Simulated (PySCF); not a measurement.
Compound: C6H5NP2.
SMILES with atom numbers: `[CH3:1][c:2]1[p:3][cH:4][p:5][cH:6][c:7]1[C:8]#[N:9]`

Cartesian coordinates in Å at the GFN2-xTB level; atoms count from 1:
```
atom  x, y, z in Å
C1    -1.5879   -1.2484    0.1730
C2    -0.2365   -0.5937    0.1448
P3     1.1082   -1.6046    0.6141
C4     2.4761   -0.5587    0.4793
P5     2.6321    1.0976    0.0048
C6     0.9930    1.5362   -0.3371
C7    -0.1481    0.7442   -0.2437
C8    -1.3609    1.3972   -0.5930
N9    -2.3275    1.9425   -0.8805
H10   -1.4972   -2.2966    0.4545
H11   -2.2435   -0.7510    0.8890
H12   -2.0694   -1.1876   -0.8035
H13    3.4165   -1.0371    0.7416
H14    0.8444    2.5595   -0.6656
```

NICS is the negative of the GIAO shielding at a point without a nucleus: at the ring centre (0) and 1 Å above and below it (1); zz is the component along the ring normal. Level: GIAO PBE0/pcSseg-1 (PySCF, non-relativistic, gas phase) on the GFN2-xTB geometry, one conformer.

Ring bond lengths (Å), with Mayer bond orders in brackets: C2–P3 1.747 (1.31), P3–C4 1.727 (1.32), C4–P5 1.730 (1.30), P5–C6 1.731 (1.33), C6–C7 1.392 (1.42), C7–C2 1.396 (1.29).

**Question.** Give the NICS values of each ring in ppm.

**Answer.** 
```
             ring                                                 type  NICS(0)  NICS(1), two faces  NICS(1)zz, two faces  rms pucker (Å)  centre to ring atoms, mean (Å)
C2–P3–C4–P5–C6–C7  6-membered ring with 2 P; formal bonds all aromatic     -6.8       -10.1 / -10.0         -24.2 / -24.1            0.00                            1.61
```

**Question.** What can be read from them?

**Answer.** 
- C2–P3–C4–P5–C6–C7: mean NICS(1)zz -24.2 ppm, shielded.

**Question.** And the bond-length index? HOMA takes Krygowski's 1993 parameters.

**Answer.** 
- C2–P3–C4–P5–C6–C7: HOMA 0.89; the largest term is that of C2–P3, α(R − Ropt)² = 0.28.

**Question.** What is the mean of the two in-plane components of NICS at the first NICS(1) probe listed for ring C2–P3–C4–P5–C6–C7, 1 Å off the ring?

**Answer.** The isotropic value is a third of the trace: (3 × -10.1 − (-24.2))/2 = -3.0 ppm.

**Question.** List the ring angles and the Hirshfeld charges of the ring atoms.

**Answer.** 
- C2–P3–C4–P5–C6–C7: C2 125.5° (-0.028 e), P3 103.8° (+0.128 e), C4 132.3° (-0.162 e), P5 102.2° (+0.127 e), C6 128.2° (-0.090 e), C7 128.0° (+0.011 e); sum 720.0° against 720° for a flat convex ring.

**Question.** What are the shieldings of the ring atoms and their hydrogens in the same run (means over atoms taken as equivalent)?

**Answer.** 
```json
{"atoms": "C2", "environment": "substituted aromatic carbon", "σ isotropic (ppm)": "5.2", "principal values of the symmetric part, first atom (ppm)": "-152.7, -21.2, 189.5"}
{"atoms": "P3", "environment": "phosphorus bonded to 2 C", "σ isotropic (ppm)": "52.4", "principal values of the symmetric part, first atom (ppm)": "-248.2, -85.3, 490.5"}
{"atoms": "C4", "environment": "aromatic CH carbon", "σ isotropic (ppm)": "-12.9", "principal values of the symmetric part, first atom (ppm)": "-237.1, 9.8, 188.7"}
{"atoms": "P5", "environment": "phosphorus bonded to 2 C", "σ isotropic (ppm)": "69.9", "principal values of the symmetric part, first atom (ppm)": "-260.9, -74.8, 545.5"}
{"atoms": "C6", "environment": "aromatic CH carbon", "σ isotropic (ppm)": "18.4", "principal values of the symmetric part, first atom (ppm)": "-141.9, 22.2, 174.9"}
{"atoms": "C7", "environment": "substituted aromatic carbon", "σ isotropic (ppm)": "63.5", "principal values of the symmetric part, first atom (ppm)": "-43.3, 68.7, 165.0"}
{"atoms": "H13", "environment": "aromatic hydrogen", "σ isotropic (ppm)": "20.68", "principal values of the symmetric part, first atom (ppm)": "14.5, 20.8, 26.7"}
{"atoms": "H14", "environment": "aromatic hydrogen", "σ isotropic (ppm)": "21.93", "principal values of the symmetric part, first atom (ppm)": "18.6, 19.3, 27.8"}
```

The PBE0/pcSseg-1 NMR shielding run behind this (14 atoms in its input) took 44 s of wall time on one thread (processor not recorded).
